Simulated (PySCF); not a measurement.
**Where the electron goes**

C4H9NO2.
Structure used (PBE0-D3(BJ)/def2-SVP), in Å, numbered top down from 1:
```xyz
16
C4H9NO2 angstrom
C      2.104    0.751    0.209
N      0.721    0.406    0.033
C      0.065   -0.433    0.868
O      0.555   -0.971    1.842
C     -1.380   -0.699    0.454
O     -1.902    0.240   -0.442
C     -2.374    1.404    0.179
H      2.444    0.279    1.140
H      2.244    1.841    0.289
H      2.728    0.379   -0.620
H      0.193    0.750   -0.761
H     -1.979   -0.783    1.378
H     -1.405   -1.682   -0.043
H     -1.580    1.928    0.744
H     -3.204    1.182    0.876
H     -2.747    2.074   -0.607
```

Computed with PySCF 2.14.0, density-fitted response routines, TDDFT PBE0/def2-SVPD, vertical, gas phase, core orbitals frozen in the response.

Frontier orbitals with the atoms that hold most of them (Löwdin shares over 4%, at most four atoms; ? is withheld):

```tsv
orbital	ε (eV)	atoms
LUMO+2	1.10	C1 21%, C7 12%, H10 10%, H9 10%
LUMO+1	0.59	C3 26%, O4 19%, N2 11%, C5 7%
LUMO	?	C7 15%, C3 13%, C1 10%, C5 10%
HOMO	-7.17	?
HOMO-1	-7.47	?
HOMO-2	-8.63	O6 45%, O4 19%, C7 11%, H15 6%
HOMO-3	-9.60	O6 39%, C5 14%, C7 10%, O4 9%
```

(1) Which atoms hold the HOMO, and with what shares?

(2) Which atoms hold the HOMO-1, and with what shares?

(3) What is the LUMO energy, and the HOMO–LUMO gap?

## Answers

(1) O4 (bonded to C) 51%; O6 (bonded to 2 C) 17%; C3 (bonded to C, N and O) 10%; C5 (bonded to C, O and 2 H) 8%. By element: oxygen 68%, carbon 18% or more.

(2) N2 (bonded to 2 C and H) 43%; O4 (bonded to C) 28%; C3 (bonded to C, N and O) 9%; C1 (bonded to N and 3 H) 8%. By element: nitrogen 43%, oxygen 28% or more, carbon 17% or more.

(3) ε(LUMO) = 0.42 eV; the gap is 7.59 eV (0.2791 hartree).

Question: How does S1 compare with the orbital gap of 7.59 eV?

Answer: S1 is at 5.69 eV (f = 0.0009), 1.90 eV below the gap, made of HOMO→LUMO+1 (66%), HOMO→LUMO (26%). Its leading pair isn't HOMO and LUMO; the energies of that pair differ by 7.77 eV. Without the coupling terms of the response equations the lowest excitation would equal the gap.

Next come S2 at 6.58 eV (f 0.0056), HOMO→LUMO (70%), HOMO→LUMO+1 (24%); S3 at 6.73 eV (f 0.0052), HOMO-1→LUMO (80%), HOMO-1→LUMO+1 (13%); S4 at 7.18 eV (f 0.158), HOMO-1→LUMO+1 (67%), HOMO→LUMO+2 (14%), HOMO-1→LUMO (9%); S5 at 7.30 eV (f 0.019), HOMO→LUMO+2 (71%), HOMO-1→LUMO+1 (10%).

Löwdin shares depend on the basis, the more so with diffuse functions.

One conformer stands for the species.

Run time: the TDDFT PBE0/def2-SVPD run behind this (16 atoms in its input) took 53 s (wall time) on one thread (processor not recorded).
